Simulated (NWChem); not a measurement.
System: CH6AlAsO; SMILES [CH3][Al]([OH])[AsH2]

Output (shortened):

```
             Northwest Computational Chemistry Package (NWChem) 7.3.0
             --------------------------------------------------------

                             Geometry "geometry" -> ""
                             -------------------------

 Output coordinates in angstroms (scale by  1.889725989 to convert to a.u.)

  No.       Tag          Charge          X              Y              Z
 ---- ---------------- ---------- -------------- -------------- --------------
    1 Al                  13.0000     0.04618400     0.98725900    -0.03082900
    2 As                  33.0000    -0.24194700    -1.44400900     0.05120400
    3 H                    1.0000     0.75561300    -1.63648400    -1.09676900
    4 H                    1.0000    -1.43784000    -1.37603000    -0.91060900
    5 C                    6.0000    -1.41323300     2.30451900     0.07844000
    6 H                    1.0000    -1.52914300     2.83772300    -0.87489100
    7 H                    1.0000    -1.22020300     3.06244400     0.84877500
    8 H                    1.0000    -2.37656400     1.83429500     0.30784400
    9 O                    8.0000     1.69411500     1.48237400    -0.10197100
   10 H                    1.0000     1.94341300     2.41502700    -0.07678300

 Effective nuclear repulsion energy (a.u.)     297.9096623422

  xc_inp: hfexch multiplicative factor not found.
                              NWChem Property Module
                              ----------------------

  itol2e modified to match energy
  convergence criterion.

                                 NWChem DFT Module
                                 -----------------

 Summary of "ao basis" -> "ao basis" (spherical)
 ------------------------------------------------------------------------------
       Tag                 Description            Shells   Functions and Types
 ---------------- ------------------------------  ------  ---------------------
 Al                          6-31g*                  8       18   4s3p1d
 As                          6-31g*                 12       32   5s4p3d
 H                           6-31g*                  2        2   2s
 C                           6-31g*                  6       14   3s2p1d
 O                           6-31g*                  6       14   3s2p1d

  itol2e modified to match energy
  convergence criterion.

            General Information
            -------------------
          SCF calculation type: DFT
          Wavefunction type:  closed shell.
          No. of atoms     :    10
          No. of electrons :    66
           Alpha electrons :    33
            Beta electrons :    33
          Charge           :     0
          Spin multiplicity:     1
          Use of symmetry is: off; symmetry adaption is: off
          Maximum number of iterations: 150
          AO basis - number of functions:    90
                     number of shells:    44
          Convergence on energy requested:  1.00D-07
          Convergence on density requested:  1.00D-05
          Convergence on gradient requested:  5.00D-04

              XC Information
              --------------
                     Hartree-Fock (Exact) Exchange  1.000

      Superposition of Atomic Density Guess
      -------------------------------------

 Sum of atomic energies:       -2591.10809999

      Non-variational initial energy
      ------------------------------

 Total energy =   -2592.373020
 1-e energy   =   -4199.818693
 2-e energy   =    1309.536011
 HOMO         =      -0.273746
 LUMO         =       0.005809

   convergence    iter        energy       DeltaE   RMS-Dens  Diis-err
 ---------------- ----- ----------------- --------- --------- ---------
 d= 0,ls=0.0,diis     1  -2592.0038688668 -2.89D+03  7.84D-03  6.59D-01
 d= 0,ls=0.0,diis     2  -2592.0678420205 -6.40D-02  2.86D-03  2.49D-01
 d= 0,ls=0.0,diis     3  -2592.0922104517 -2.44D-02  1.13D-03  5.15D-03
 d= 0,ls=0.0,diis     4  -2592.0935061894 -1.30D-03  3.11D-04  3.01D-04
 d= 0,ls=0.0,diis     5  -2592.0935922104 -8.60D-05  1.06D-04  2.54D-05
  Resetting Diis
 d= 0,ls=0.0,diis     6  -2592.0936005737 -8.36D-06  4.23D-05  1.68D-06
 d= 0,ls=0.0,diis     7  -2592.0936014673 -8.94D-07  6.77D-06  9.69D-08
 d= 0,ls=0.0,diis     8  -2592.0936015131 -4.58D-08  3.95D-06  1.98D-08

         Total DFT energy =    -2592.093601513146
      One electron energy =    -4204.786832730145
           Coulomb energy =     1430.008042403436
    Exchange-Corr. energy =     -115.224473528678
 Nuclear repulsion energy =      297.909662342240

 Numeric. integr. density =        0.000000000000

                       DFT Final Molecular Orbital Analysis
                       ------------------------------------

 Vector   31  Occ=2.000000D+00  E=-4.543806D-01
              MO Center= -4.1D-01,  1.1D+00, -2.6D-02, r^2= 4.2D+00
   Bfn.  Coefficient  Atom+Function         Bfn.  Coefficient  Atom+Function
  ----- ------------  ---------------      ----- ------------  ---------------
    77      0.281501   9 O  px               57      0.257244   5 C  px
     6      0.244398   1 Al s                 7     -0.226243   1 Al px
    81      0.205528   9 O  px               58     -0.182524   5 C  py
    61      0.182880   5 C  px               30      0.174157   2 As py
    31      0.135478   2 As pz               54     -0.132154   4 H  s

 Vector   32  Occ=2.000000D+00  E=-4.065837D-01
              MO Center= -3.4D-01, -5.6D-01,  2.5D-02, r^2= 4.1D+00
   Bfn.  Coefficient  Atom+Function         Bfn.  Coefficient  Atom+Function
  ----- ------------  ---------------      ----- ------------  ---------------
    31      0.432776   2 As pz               28     -0.281309   2 As s
    32      0.206984   2 As s                27     -0.186963   2 As pz
     8     -0.182151   1 Al py               52     -0.181232   3 H  s
    54     -0.169642   4 H  s                35      0.165836   2 As pz
    30      0.151359   2 As py               51     -0.144610   3 H  s

 Vector   33  Occ=2.000000D+00  E=-3.371797D-01
              MO Center= -3.0D-01, -9.9D-01,  9.0D-02, r^2= 3.5D+00
   Bfn.  Coefficient  Atom+Function         Bfn.  Coefficient  Atom+Function
  ----- ------------  ---------------      ----- ------------  ---------------
    30      0.498592   2 As py               34      0.255519   2 As py
     8     -0.250278   1 Al py               28      0.250343   2 As s
    31     -0.246458   2 As pz               26     -0.210117   2 As py
    35     -0.153297   2 As pz               58      0.120213   5 C  py
     6      0.119289   1 Al s                27      0.104245   2 As pz

[...]

          -----------------------------------------
          Chemical Shielding Tensors (GIAO, in ppm)
          -----------------------------------------

                                NWChem CPHF Module
                                ------------------

  scftype          =     RHF
  nclosed          =       33
  nopen            =        0
  variables        =     1881
  # of vectors     =        3
  tolerance        = 0.10D-03
  level shift      = 0.00D+00
  max iterations   =       50
  max subspace     =       30

 SCF residual:    9.4577460649563632E-005

Iterative solution of linear equations
  No. of variables     1881
  No. of equations        3
  Maximum subspace       30
        Iterations       50
       Convergence  1.0D-04

   iter   nsub   residual    time
   ----  ------  --------  ---------
     1      3    1.17D+00      32.6
     2      6    2.37D-01      37.1
     3      9    2.46D-02      41.6
     4     12    5.46D-03      46.2
     5     15    7.78D-04      50.7
     6     18    1.75D-04      55.2
     7     21    4.93D-05      59.7

      Atom:    1  Al
        Diamagnetic
    794.3339      0.9910     -0.1755
      0.9910    797.0054      0.0283
     -0.1755      0.0283    790.9044

        Paramagnetic
   -428.8433    -50.6943      3.4763
    -50.6943   -302.8286      4.5394
      3.4763      4.5394   -372.4791

        Total Shielding Tensor
    365.4906    -49.7033      3.3008
    -49.7033    494.1768      4.5676
      3.3008      4.5676    418.4252

           isotropic =     426.0309
          anisotropy =     127.8329

          Principal Components and Axis System
                 1           2           3
              511.2528    418.6124    348.2274

      1        -0.3218      0.0733      0.9440
      2         0.9461     -0.0121      0.3235
      3         0.0351      0.9972     -0.0654

      Atom:    2  As
        Diamagnetic
   2877.8397      0.1810      0.0188
      0.1810   2879.4596      0.8377
      0.0188      0.8377   2874.9914

        Paramagnetic
   -531.8497    -45.2225     -5.5890
    -45.2225   -765.3565     48.7419
     -5.5890     48.7419   -765.8158

        Total Shielding Tensor
   2345.9900    -45.0415     -5.5702
    -45.0415   2114.1031     49.5795
     -5.5702     49.5795   2109.1756

           isotropic =    2189.7562
          anisotropy =     248.3633

          Principal Components and Axis System
                 1           2           3
             2355.3318   2154.6053   2059.3316

      1         0.9788      0.1798      0.0982
      2        -0.1954      0.6755      0.7110
      3        -0.0615      0.7151     -0.6963

      Atom:    3  H
        Diamagnetic
     30.9682     -2.7362    -11.3261
     -2.7362     24.2682      3.9051
    -11.3261      3.9051     33.1303

        Paramagnetic
      2.1685      0.5289      2.5323
      0.5289      1.5283     -0.3708
      2.5323     -0.3708      0.0663

        Total Shielding Tensor
     33.1367     -2.2074     -8.7938
     -2.2074     25.7965      3.5343
     -8.7938      3.5343     33.1966

           isotropic =      30.7099
          anisotropy =      18.3244

          Principal Components and Axis System
                 1           2           3
               42.9262     25.5371     23.6666

      1        -0.6785      0.5683      0.4655
      2         0.2313      0.7667     -0.5989
      3         0.6973      0.2987      0.6517

      Atom:    4  H
        Diamagnetic
     35.8980      0.7409     11.5134
      0.7409     23.5966      0.7995
     11.5134      0.7995     29.0390

        Paramagnetic
      1.1821     -0.7158     -2.9843
     -0.7158      1.8475      0.2881
     -2.9843      0.2881      1.6168

        Total Shielding Tensor
     37.0801      0.0251      8.5291
      0.0251     25.4441      1.0876
      8.5291      1.0876     30.6558

           isotropic =      31.0600
          anisotropy =      17.9178

          Principal Components and Axis System
                 1           2           3
               43.0052     26.0280     24.1468

      1         0.8208     -0.3488     -0.4524
      2         0.0365      0.8224     -0.5678
      3         0.5701      0.4495      0.6877

      Atom:    5  C
        Diamagnetic
    253.1145     -6.0086     -0.5653
     -6.0086    253.0153      0.5454
     -0.5653      0.5454    246.1640

        Paramagnetic
    -49.9260      3.2602     -0.9317
      3.2602    -43.9035      0.3940
     -0.9317      0.3940    -45.0392

        Total Shielding Tensor
    203.1885     -2.7484     -1.4969
     -2.7484    209.1118      0.9394
     -1.4969      0.9394    201.1249

           isotropic =     204.4751
          anisotropy =       8.9043

          Principal Components and Axis System
                 1           2           3
              210.4113    202.7057    200.3082

      1        -0.3790      0.7720      0.5103
      2         0.9126      0.4032      0.0678
      3         0.1534     -0.4914      0.8573

      Atom:    6  H
        Diamagnetic
     25.7488     -3.5323      2.4778
     -3.5323     30.3083     -7.1647
      2.4778     -7.1647     33.6563

        Paramagnetic
      4.1668      1.8273     -0.9982
      1.8273      2.5849      2.2560
     -0.9982      2.2560      2.4873

        Total Shielding Tensor
     29.9156     -1.7051      1.4796
     -1.7051     32.8933     -4.9086
      1.4796     -4.9086     36.1436

           isotropic =      32.9842
          anisotropy =      10.7663

          Principal Components and Axis System
                 1           2           3
               40.1617     29.9021     28.8887

      1         0.2102      0.7224      0.6588
      2        -0.5805     -0.4499      0.6786
      3         0.7866     -0.5251      0.3248

      Atom:    7  H
        Diamagnetic
     25.3522     -0.9306      0.5279
     -0.9306     34.1421      8.2693
      0.5279      8.2693     30.2451

        Paramagnetic
      4.4419      0.9645      0.0938
      0.9645      1.3938     -2.4974
      0.0938     -2.4974      3.4207

        Total Shielding Tensor
     29.7941      0.0339      0.6217
      0.0339     35.5359      5.7719
      0.6217      5.7719     33.6658

           isotropic =      32.9986
          anisotropy =      11.2000

          Principal Components and Axis System
                 1           2           3
               40.4653     29.9474     28.5832

      1         0.0402      0.9347     -0.3533
      2         0.7599     -0.2582     -0.5965
      3         0.6488      0.2445      0.7206

      Atom:    8  H
        Diamagnetic
     38.5954      2.3717     -3.2498
      2.3717     27.8936     -0.7868
     -3.2498     -0.7868     23.3852

        Paramagnetic
     -0.7160      0.1281      1.0761
      0.1281      4.2705      0.1603
      1.0761      0.1603      5.4674

        Total Shielding Tensor
     37.8794      2.4998     -2.1738
      2.4998     32.1641     -0.6264
     -2.1738     -0.6264     28.8527

           isotropic =      32.9654
          anisotropy =       9.5098

          Principal Components and Axis System
                 1           2           3
               39.3052     31.2354     28.3555

      1         0.9167     -0.3348      0.2182
      2         0.3394      0.9405      0.0173
      3        -0.2110      0.0582      0.9758

      Atom:    9  O
        Diamagnetic
    403.6676     12.5930     -0.8531
     12.5930    395.7197      0.0769
     -0.8531      0.0769    378.3154

        Paramagnetic
   -106.4571     20.0337      2.9135
     20.0337   -172.2833      0.0333
      2.9135      0.0333    -76.0152

        Total Shielding Tensor
    297.2104     32.6267      2.0604
     32.6267    223.4364      0.1102
      2.0604      0.1102    302.3002

           isotropic =     274.3157
          anisotropy =      53.6271

          Principal Components and Axis System
                 1           2           3
              310.0671    301.8066    211.0733

      1         0.9071     -0.2272     -0.3544
      2         0.3419     -0.0932      0.9351
      3         0.2455      0.9694      0.0069

      Atom:   10  H
        Diamagnetic
     24.4040     10.3053      0.0051
     10.3053     42.3529      0.5131
      0.0051      0.5131     16.4867

        Paramagnetic
      4.4676     -2.7127      0.0467
     -2.7127     -4.0584     -0.1486
      0.0467     -0.1486      6.6844

        Total Shielding Tensor
     28.8716      7.5926      0.0518
      7.5926     38.2945      0.3644
      0.0518      0.3644     23.1711

           isotropic =      30.1124
          anisotropy =      18.6186

          Principal Components and Axis System
                 1           2           3
               42.5248     24.6590     23.1534

      1         0.4860      0.8713      0.0683
      2         0.8738     -0.4828     -0.0582
      3         0.0178     -0.0879      0.9960
```

Level: Hartree-Fock/6-31G* (spherical d), GIAO. The geometry was optimised at B3LYP/6-31G* (spherical d). The printed shielding anisotropy is the first printed principal value minus the mean of the other two.

**Question.** Reconstruct the input file.

**Answer.** Several could match; the one computed here: the input that was run:
```
start job
memory heap 200 mb stack 900 mb global 1100 mb
geometry units angstroms noautosym nocenter noautoz
  Al     0.046184     0.987259    -0.030829
  As    -0.241947    -1.444009     0.051204
  H      0.755613    -1.636484    -1.096769
  H     -1.437840    -1.376030    -0.910609
  C     -1.413233     2.304519     0.078440
  H     -1.529143     2.837723    -0.874891
  H     -1.220203     3.062444     0.848775
  H     -2.376564     1.834295     0.307844
  O      1.694115     1.482374    -0.101971
  H      1.943413     2.415027    -0.076783
end
basis spherical
  Al library 6-31g*
  As library 6-31g*
  H library 6-31g*
  C library 6-31g*
  O library 6-31g*
end
dft
  xc hfexch
  iterations 150
end
property
  shielding
end
task dft property
```
